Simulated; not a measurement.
## Nudged elastic band run: Th16H2N

input.yaml

```yaml
crystal:
  lattice:
    - [10.16, 0.0, 0.0]
    - [0.0, 7.184205, 0.0]
    - [0.0, 0.0, 16.388154]
  atoms:
    - { symbol: Th, position: [0.25, 0.25, 0.0610197] }
    - { symbol: Th, position: [0.75, 0.25, 0.0610197] }
    - { symbol: Th, position: [0.25, 0.75, 0.0610197] }
    - { symbol: Th, position: [0.75, 0.75, 0.0610197] }
    - { symbol: Th, position: [-4.101e-05, 0.00034981, 0.15651227] }
    - { symbol: Th, position: [0.50002366, -0.00315523, 0.1519205] }
    - { symbol: Th, position: [-0.00010795, 0.49939518, 0.15657332] }
    - { symbol: Th, position: [0.50004798, 0.50261085, 0.1519969] }
    - { symbol: Th, position: [0.25485031, 0.2493593, 0.26471841] }
    - { symbol: Th, position: [0.7451618, 0.24960456, 0.2648352] }
    - { symbol: Th, position: [0.25321714, 0.7494721, 0.26535296] }
    - { symbol: Th, position: [0.74682248, 0.74961994, 0.26543663] }
    - { symbol: Th, position: [0.00012247, -0.00976816, 0.36331706] }
    - { symbol: Th, position: [0.49994811, 0.00070415, 0.35813554] }
    - { symbol: Th, position: [0.00019954, 0.50883153, 0.36326853] }
    - { symbol: Th, position: [0.49981831, 0.49871057, 0.35820985] }
    - { symbol: "N", position: [0.00013179, 0.74937437, 0.47029095] }
    - { symbol: H, position: [0.0819339, 0.7495037, 0.50748629] }
    - { symbol: H, position: [-0.08159127, 0.74925352, 0.50755309] }
basis:
  ecutwfc: 420.0
kpoints:
  mp_grid: { grid: [2, 3, 1] }
hamiltonian:
  xc: pbesol
scf:
  occupations: { method: gaussian, width: 0.05 }
  lower_state_search: "off"
neb:
  images: 5
  f_tol: 0.05
  initial_path: linear
  max_iterations: 56
  spring: 2.0
  constraints: [{ sites: [0, 1, 2, 3] }]
  final_atoms:
    - { symbol: Th, position: [0.25, 0.25, 0.0610197] }
    - { symbol: Th, position: [0.75, 0.25, 0.0610197] }
    - { symbol: Th, position: [0.25, 0.75, 0.0610197] }
    - { symbol: Th, position: [0.75, 0.75, 0.0610197] }
    - { symbol: Th, position: [-0.00010795, -0.00060483, 0.15657332] }
    - { symbol: Th, position: [0.50004798, 0.00261084, 0.1519969] }
    - { symbol: Th, position: [-4.101e-05, 0.5003498, 0.15651227] }
    - { symbol: Th, position: [0.50002366, 0.49684476, 0.1519205] }
    - { symbol: Th, position: [0.25321714, 0.24947209, 0.26535296] }
    - { symbol: Th, position: [0.74682248, 0.24961993, 0.26543663] }
    - { symbol: Th, position: [0.25485031, 0.74935929, 0.26471841] }
    - { symbol: Th, position: [0.7451618, 0.74960455, 0.2648352] }
    - { symbol: Th, position: [0.00019954, 0.00883152, 0.36326853] }
    - { symbol: Th, position: [0.49981831, -0.00128944, 0.35820985] }
    - { symbol: Th, position: [0.00012247, 0.49023183, 0.36331706] }
    - { symbol: Th, position: [0.49994811, 0.50070414, 0.35813554] }
    - { symbol: "N", position: [0.00013179, 1.24937436, 0.47029095] }
    - { symbol: H, position: [0.0819339, 1.24950369, 0.50748629] }
    - { symbol: H, position: [-0.08159127, 1.24925351, 0.50755309] }
  order_check: true
```

Launched with:

```bash
$ dft run input.yaml --threads 4 --pin off --max-ram 10240MiB --backend cpu --events-out ev --progress --plain --runs-dir out
```

Output, in part (warnings, iteration lines):

```
NEB end point (image 0): max|allowed force component| = 1.221e-2 eV/Å (the criterion of neb.relax_end_points is 1.000e-2)
NEB end point (image 6): max|allowed force component| = 1.222e-2 eV/Å (the criterion of neb.relax_end_points is 1.000e-2)
NEB iter   1: max|band force component| = 1.709e1 eV/Å  barrier→ = 3.6811 eV  barrier← = 3.6811 eV  Δτ_max = 0.2000 Å  (79 SCF iters)
NEB iter   2: max|band force component| = 3.353e0 eV/Å  barrier→ = 0.9022 eV  barrier← = 0.9022 eV  Δτ_max = 0.1994 Å  (53 SCF iters)
NEB iter   3: max|band force component| = 1.708e0 eV/Å  barrier→ = 0.6773 eV  barrier← = 0.6773 eV  Δτ_max = 0.1445 Å  (52 SCF iters)
NEB iter   4: max|band force component| = 4.376e-1 eV/Å  barrier→ = 0.5989 eV  barrier← = 0.5989 eV  CI = image 3  Δτ_max = 0.0607 Å  (48 SCF iters)
NEB iter   5: max|band force component| = 1.181e-1 eV/Å  barrier→ = 0.5917 eV  barrier← = 0.5917 eV  CI = image 3  Δτ_max = 0.1003 Å  (43 SCF iters)
NEB iter   6: max|band force component| = 1.251e-1 eV/Å  barrier→ = 0.5906 eV  barrier← = 0.5906 eV  CI = image 3  Δτ_max = 0.0503 Å  (42 SCF iters)
NEB iter   7: max|band force component| = 6.007e-2 eV/Å  barrier→ = 0.5911 eV  barrier← = 0.5911 eV  CI = image 3  Δτ_max = 0.0703 Å  (36 SCF iters)
NEB iter   8: max|band force component| = 1.043e-1 eV/Å  barrier→ = 0.5953 eV  barrier← = 0.5953 eV  CI = image 3  Δτ_max = 0.0358 Å  (33 SCF iters)
NEB iter   9: max|band force component| = 2.645e-2 eV/Å  barrier→ = 0.5913 eV  barrier← = 0.5913 eV  CI = image 3  CI's point: of a kind that is not told: the force calls were inconclusive, a negative curvature could not be distinguished from the path's own, the only one lies far off the path, or fixed occupations may fill a level only in part  Δτ_max = 0.0000 Å  (409 SCF iters)
```

The forces met the threshold. By the program's own check the climbing image is of a kind that is not told: the force calls were inconclusive, a negative curvature could not be distinguished from the path's own, the only one lies far off the path, or fixed occupations may fill a level only in part (lowest curvatures found: -0.06 and 0.18 eV/Å²). Limits of this set-up: coarse k mesh, thin slab, slab without dipole correction, odd electron count without spin.

Final band:

```tsv
image	path coordinate (Å)	energy (eV)
0	0.00	0.00
1	1.15	0.15
2	2.29	0.53
3	3.44	0.59
4	4.60	0.54
5	5.77	0.17
6	6.93	0.00
```

The run took 17 min on 4 threads of Intel(R) Xeon(R) 6975P-C (Granite Rapids) (shared host), peak memory 6.3 GiB.
